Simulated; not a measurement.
Minus the highest occupied eigenvalue as an estimate of the ionisation energy, Pa60+ to Pa79+. The LB94 potential has the -1/r tail that LDA and GGA lack but no energy functional. Calculated with a radial shooting solver on a logarithmic mesh with Libxc functionals: scalar-relativistic Kohn-Sham, LB94 model potential, spin-polarised, spherical densities, finite nucleus; open shells are filled with parallel spins first (spin-orbit coupling, left out, can overturn this in heavy ions); Fermi nuclear charge, rms radius 5.6995 fm.

| species | configuration | HOMO | -e(HOMO) (eV) | <r> (bohr) | IE, NIST (eV) | kind |
|---|---|---|---|---|---|---|
| Pa60+ | [Ar] 3d10 4s2 4p1 | 4p up | 3958.3 | 0.302 | 4161 | theory |
| Pa61+ | [Ar] 3d10 4s2 | 4s | 4409.8 | 0.289 | 4370 | theory |
| Pa62+ | [Ar] 3d10 4s1 | 4s up | 4493.1 | 0.288 | 4454 | semi-emp. |
| Pa63+ | [Ar] 3d10 | 3d | 7235.3 | 0.136 | 7181 | theory |
| Pa64+ | [Ar] 3d9 | 3d down | 7403.1 | 0.135 | 7341 | theory |
| Pa65+ | [Ar] 3d8 | 3d down | 7572.0 | 0.134 | 7510 | theory |
| Pa66+ | [Ar] 3d7 | 3d down | 7742.0 | 0.133 | 7690 | theory |
| Pa67+ | [Ar] 3d6 | 3d down | 7912.8 | 0.132 | 7870 | theory |
| Pa68+ | [Ar] 3d5 | 3d up | 8120.7 | 0.132 | 8040 | theory |
| Pa69+ | [Ar] 3d4 | 3d up | 8296.6 | 0.131 | 8410 | theory |
| Pa70+ | [Ar] 3d3 | 3d up | 8473.7 | 0.130 | 8590 | theory |
| Pa71+ | [Ar] 3d2 | 3d up | 8651.7 | 0.129 | 8780 | theory |
| Pa72+ | [Ar] 3d1 | 3d up | 8830.6 | 0.128 | 8960 | theory |
| Pa73+ | [Ar] | 3p | 9721.0 | 0.143 | 9460 | theory |
| Pa74+ | [Ne] 3s2 3p5 | 3p down | 9882.3 | 0.143 | 9620 | theory |
| Pa75+ | [Ne] 3s2 3p4 | 3p down | 10044.1 | 0.142 | 9790 | theory |
| Pa76+ | [Ne] 3s2 3p3 | 3p up | 10230.7 | 0.142 | 9950 | theory |
| Pa77+ | [Ne] 3s2 3p2 | 3p up | 10394.9 | 0.141 | 11100 | theory |
| Pa78+ | [Ne] 3s2 3p1 | 3p up | 10559.5 | 0.140 | 11290 | theory |
| Pa79+ | [Ne] 3s2 | 3s | 11720.8 | 0.139 | 11660 | theory |

Reference values: NIST Atomic Spectra Database (exp. = measured, semi-emp. = semi-empirical, theory = theoretical value adopted there). Open shells are spherical and high-spin; term and fine-structure splittings are not resolved. Spin-orbit splitting is averaged out at the scalar-relativistic level.

Cost: 20 timed runs behind this took 0.1 to 0.18 s of wall time each (median 0.13 s), on one thread (processor not recorded).
